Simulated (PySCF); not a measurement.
A geometry optimisation on `[H][Ru]([H])(<-[C-]#[O+])(<-[C-]#[O+])(<-[C-]#[O+])<-[C-]#[O+]` (cis-RuH2(CO)4).

Method: PBE0-D3(BJ)/def2-SVP geometry optimisation, gas phase, def2 core potentials past Kr (PySCF 2.14.0). Start geometry: GFN2-xTB. A driver script takes a list of jobs; this job's settings line and coordinates (Å) are shown.

Input:
```
{"job": {"xc": "PBE0", "basis": "def2-SVP", "d3": "d3bj", "grid": 1, "maxiter": 30, "shake": 0.03, "kind": "geom"}, "charge": 0, "multiplicity": 1}
Ru     0.296470    -0.083060     0.224900
H      0.315500    -0.006320     1.765290
C      0.296390    -0.014770    -1.692310
O      0.555920     0.014240    -2.809760
H      1.788930    -0.018180     0.232810
C     -1.651450     0.012540     0.358160
O     -2.742070     0.011020     0.483460
C      0.329600     1.900620     0.267960
O      0.272510     3.037780     0.381930
C      0.310470    -1.902190     0.364410
O      0.325790    -3.037190     0.454050
```

Output:
```
step   0  E = -548.63695315  max force = 0.106502
step   1  E = -548.66687299  max force = 0.036941
step   2  E = -548.67213985  max force = 0.007993
step   3  E = -548.67305070  max force = 0.007528
step   4  E = -548.67357660  max force = 0.004188
step   5  E = -548.67380175  max force = 0.002035
step   6  E = -548.67387364  max force = 0.001424
step   7  E = -548.67389450  max force = 0.000624
step   8  E = -548.67389889  max force = 0.000158
optimisation converged
```

Energies in Eh; «max force» is the largest Cartesian gradient component in Eh/bohr.

Question: How much energy does the optimisation release, in kcal/mol?

Answer: E(step 0) − E(last step) = 0.036946 Eh, which is 23.2 kcal/mol.

Question: Give the first gradient maximum in eV/Å.

Answer: With 1 Eh/bohr = 51.422 eV/Å, 5.477 eV/Å.

Summary of the converged run: final energy -548.67390 Eh after 8 steps; dipole 0.81 D.

Question: Give the final coordinates.

Answer: 0.222 Å rms from the input after alignment:
```
atom  x, y, z in Å
Ru1    0.1177   -0.0048    0.1133
H2     0.2189    0.0082    1.7454
C3     0.3050   -0.0219   -1.8372
O4     0.4725   -0.0342   -2.9631
H5     1.7482    0.0037    0.2336
C6    -1.8352   -0.0151    0.2760
O7    -2.9634   -0.0227    0.4281
C8     0.3830    1.8858    0.3751
O9     0.6134    2.9759    0.6026
C10    0.3995   -1.8882    0.4050
O11    0.6385   -2.9722    0.6523
```

The run took 3.6 min wall on one thread of an Arm Neoverse N1, no GPU, shared host, and the process peaked at 0.59 GiB of memory.
Labels such as C1 count atoms from 1, the log's own numbers from 0.
